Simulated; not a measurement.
All-electron atom: Ac LXIV in [Ar] 3d8.

Calculated with a radial shooting solver on a logarithmic mesh with Libxc functionals: scalar-relativistic Kohn-Sham, exchange-only LDA, spin-polarised, spherical densities, point nucleus; open shells are filled with parallel spins first (spin-orbit coupling, left out, can overturn this in heavy ions).

Energy parts (hartree):
part                   energy
total             -21977.2415
kinetic            26041.3088
electron-nucleus  -50861.6413
Hartree             3111.5893
exchange            -268.4983

Orbitals (lengths in bohr, moments of r in powers of bohr; <r^-3> diverges for s and p1/2):
orbital  occ.  eigenvalue (hartree)      <r^2>  <1/r>  <r^-3>       <r^4>
1s up       1             -4088.530  0.0002869  116.0       -   2.327e-07
1s down     1             -4088.516  0.0002869  116.0       -   2.327e-07
2s up       1             -877.6214   0.004279  27.38       -  0.00003190
2s down     1             -877.2220   0.004277  27.39       -  0.00003187
2p up       3             -761.5323   0.003757  23.23   41620  0.00002801
2p down     3             -761.1880   0.003754  23.24   41650  0.00002797
3s up       1             -321.3693    0.02605  10.43       -    0.001007
3s down     1             -320.8977    0.02607  10.42       -    0.001009
3p up       3             -288.3534    0.02709  9.262   10750    0.001126
3p down     3             -287.8937    0.02713  9.253   10720    0.001129
3d up       5             -260.7214    0.02193  8.629    1245   0.0008097
3d down     3             -260.1621    0.02197  8.623    1243   0.0008132

The highest occupied level is 3d down at -7079.4 eV. The density falls to 0.001 e/bohr^3 at r = 0.52 bohr. For comparison, the ionisation energy in NIST's Atomic Spectra Database is 7088 eV (theoretical). In exact Kohn-Sham theory the highest level is minus the ionisation energy, but local and semilocal functionals leave it too shallow, through self-interaction and a potential that decays too fast; potentials with the right tail come closer. Summed over all electrons, <r^2> = 0.4220 bohr^2, which gives a Langevin (diamagnetic) susceptibility term of -0.334 x 10^-6 cm^3/mol.

The run behind this needed 0.15 s on one thread (processor not recorded).
